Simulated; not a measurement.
The numbers below are computed, except where a source is named.
Problem. These are the eigenvalues of the occupied orbitals of an atom or ion with whole-number occupations (hartree). Level of theory: scalar-relativistic Kohn-Sham, LDA (Slater exchange, Perdew-Wang correlation), spin-polarised, spherical densities, finite nucleus; Fermi nuclear charge, rms radius of each element as measured or else 0.836 A^(1/3) + 0.57 fm (a radial shooting solver on a logarithmic mesh with Libxc functionals).

| orbital | eigenvalue |
|---|---|
| 1s up | -6084.970 |
| 1s down | -6084.969 |
| 2s up | -1206.123 |
| 2s down | -1206.120 |
| 2p up | -940.6247 |
| 2p down | -940.6217 |
| 3s up | -317.8918 |
| 3s down | -317.8904 |
| 3p up | -246.4041 |
| 3p down | -246.4027 |
| 3d up | -197.6492 |
| 3d down | -197.6470 |
| 4s up | -87.61235 |
| 4s down | -87.60959 |
| 4p up | -64.41264 |
| 4p down | -64.40990 |
| 4d up | -45.84662 |
| 4d down | -45.84348 |
| 4f up | -27.80492 |
| 4f down | -27.80203 |
| 5s up | -21.21764 |
| 5s down | -21.21180 |
| 5p up | -13.60591 |
| 5p down | -13.60037 |
| 5d up | -7.03922 |
| 5d down | -7.03276 |
| 6s up | -3.29345 |
| 6s down | -3.26019 |
| 6p up | -1.46402 |
| 6p down | -1.39994 |
| 5f up | -1.04265 |
| 5f down | -1.02450 |
| 7s up | -0.27277 |
| 6d up | -0.14793 |

Which element is it, and in what charge state? The configuration may be excited. Open shells, if any, are filled with parallel spins first.

Solution. Z = 106, seaborgium, charge 0: Sg in [Rn] 5f14 6d5 7s1. The list shows which subshells hold electrons but not how many an open one holds; the 1s level, -6085 hartree, gives Z - s = 110.3 by -(Z - s)^2/2, which with screening and relativity narrows Z to a few neighbours, and the depths of the outer levels then fix element, charge and occupations together.

The calculation behind this took 0.46 s of wall time on one thread (processor not recorded).
